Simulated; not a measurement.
The numbers below are computed, except where a source is named.
All-electron atom: Ar2+ in [Ne] 3s2 3p(1/2: 2, 3/2: 2).

Code: a radial shooting solver on a logarithmic mesh with Libxc functionals. Model: Dirac Kohn-Sham, BLYP, spin-unpolarised, spherical densities, finite nucleus; Fermi nuclear charge, rms radius 3.4274 fm.

Energy parts (eV):
total: -14362.466
kinetic: 14451.747
electron-nucleus: -33832.076
Hartree: 5838.708
exchange-correlation: -820.844

Orbitals (lengths in bohr, moments of r in powers of bohr; <r^-3> diverges for s and p1/2):
orbital  occ.  eigenvalue (eV)  <r^-3>  small-component weight
1s1/2       2        -3152.449       -                4.12e-03
2s1/2       2        -326.8303       -                6.62e-04
2p1/2       2        -261.5332       -                6.41e-04
2p3/2       4        -259.2887   125.8                6.36e-04
3s1/2       2         -50.3394       -                1.24e-04
3p1/2       2         -35.4036       -                1.02e-04
3p3/2       2         -35.1781   12.72                1.01e-04

The highest occupied level is 3p3/2 at -35.178 eV. Summed over all electrons, <r^2> = 15.66 bohr^2, which gives a Langevin (diamagnetic) susceptibility term of -12.4 x 10^-6 cm^3/mol.

The calculation behind this took 0.09 s of wall time on one thread (processor not recorded).
